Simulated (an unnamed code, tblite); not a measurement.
Removing and adding an electron: Ni(3-Meacac)2 (C₁₂H₁₈NiO₄). Total charge 0; triplet. Geometry: PBE-D4/def2-SVP. The unnamed code, gas phase; energy differences of separate SCF runs; the oxidised species is a doublet (the quartet lies 0.09 eV higher at PBE0-D4/def2-TZVP); the reduced species is a doublet (the quartet lies 0.36 eV higher at PBE0-D4/def2-TZVP).

```xyz
35

Ni   -0.0275    0.0335   -0.0316
O    -1.4319   -0.5867   -1.1611
C    -1.4087   -1.5527   -2.0070
C    -2.7224   -1.7703   -2.7365
C    -0.2786   -2.3760   -2.2774
C    -0.3564   -3.4917   -3.2974
C     0.9590   -2.1663   -1.6004
C     2.1405   -3.0573   -1.9249
O     1.1865   -1.2724   -0.7092
H    -2.6043   -1.6603   -3.8339
H    -3.1290   -2.7855   -2.5500
H    -3.4510   -1.0218   -2.3773
H    -0.1082   -4.4810   -2.8562
H     0.3509   -3.3399   -4.1417
H    -1.3637   -3.5853   -3.7395
H     3.0089   -2.7429   -1.3190
H     2.4043   -3.0007   -3.0013
H     1.9122   -4.1221   -1.7109
O     0.5261    1.8571   -0.0579
C     0.6046    2.6821    0.9231
C     1.0980    4.0641    0.5336
C     0.2728    2.3795    2.2746
C     0.4000    3.4275    3.3593
C    -0.1907    1.0817    2.6419
C    -0.5379    0.8022    4.0898
O    -0.3496    0.0873    1.8475
H     0.3461    4.8464    0.7648
H     2.0287    4.3331    1.0739
H     1.2994    4.0712   -0.5525
H     1.1093    3.1211    4.1584
H    -0.5698    3.6299    3.8632
H     0.7616    4.3941    2.9671
H    -0.8750   -0.2453    4.1861
H    -1.3403    1.4795    4.4491
H     0.3362    0.9680    4.7531
```

The xTB rows come from tblite. Single mean-field runs in def2-TZVP are fitted with def2-universal-jkfit. HOMO above LUMO, or a gap near zero within one spin, warns that the state may not be the lowest or that an electron is smeared out. At PBE0-D4/def2-TZVP a singlet of charge 0 lies 0.09 eV below the triplet, each at its own geometry.

```csv
level,−HOMO (eV),vertical IE (eV),−LUMO (eV),vertical EA (eV),HOMO–LUMO gap (eV),IE − EA (eV),remarks
GFN2-xTB,–,11.02,–,6.31,–,4.71,–
r2SCAN-D4/def2-TZVP,5.06,–,2.70,0.37,2.36,–,"HOMO above zero (-1 doublet), spin-contaminated (⟨S²⟩ 0.96) (-1 doublet)"
PBE0-D4/def2-TZVP,6.16,–,1.18,0.13,4.98,–,"HOMO above zero (-1 doublet), spin-contaminated (⟨S²⟩ 0.94) (-1 doublet)"
```

Q: Estimate the rows for GFN1-xTB, PBE-D4/def2-TZVP, ωB97M-V/def2-TZVP.

A: 
| level | −HOMO (eV) | vertical IE (eV) | −LUMO (eV) | vertical EA (eV) | HOMO–LUMO gap (eV) | IE − EA (eV) | remarks |
| --- | --- | --- | --- | --- | --- | --- | --- |
| GFN1-xTB | – | 12.28 | – | 7.08 | – | 5.20 | – |
| PBE-D4/def2-TZVP | 4.63 | 6.81 | 3.14 | 0.57 | 1.50 | 6.25 | HOMO above zero (-1 doublet), gap within one spin near zero (+1 doublet), gap within one spin near zero (-1 doublet), spin-contaminated (⟨S²⟩ 0.86) (+1 doublet) |
| ωB97M-V/def2-TZVP | 8.26 | – | -0.95 | -0.01 | 9.21 | – | – |

Run but left out: r2SCAN-D4/def2-TZVP, PBE0-D4/def2-TZVP (charge +1 doublet: ⟨S²⟩ 1.33 to 1.62, where a pure state has 0.75); r2SCAN0-D4/def2-TZVP, PBE-QIDH/def2-TZVP (charge -1 doublet: ⟨S²⟩ 1.43 to 1.86, where a pure state has 0.75).   A HOMO above zero means that the electron is unbound at that level or that self-interaction error raises the level; the energy of removing that electron tells which. HOMO and LUMO are the levels of the spin that leaves or enters (xTB has no such levels and no spin-polarisation term). Other spin states of the ions may lie lower, which would lower the ionisation energy or raise the affinity. Raw xTB energy differences between charge states are shifted by several eV; the methods need an empirical correction for them. Sets without diffuse functions give affinities that are too small. A negative affinity means that the extra electron isn't bound; its size then hangs on the basis.

Wall time of the runs with 35 atoms in the input: PBE-D4/def2-TZVP single point in the unnamed code (3 runs), 5.5 to 15 s each on one NVIDIA H100 GPU, with 2 threads; r2SCAN-D4/def2-TZVP single point in the unnamed code (2 runs), 9.5 to 19 s each on one NVIDIA H100 GPU, with 2 threads; PBE0-D4/def2-TZVP single point in the unnamed code (2 runs), 14 to 17 s each on one NVIDIA H100 GPU, with 2 threads; wB97M-V/def2-TZVP single point in the unnamed code (2 runs), 19 to 27 s each on one NVIDIA H100 GPU, with 2 threads. They ran on 2 threads of AMD EPYC 7R13, plus one NVIDIA H100 GPU. The times give a sense of scale, and aren't a controlled comparison. The hosts and some GPUs were shared with other jobs. The unnamed code was a development build.
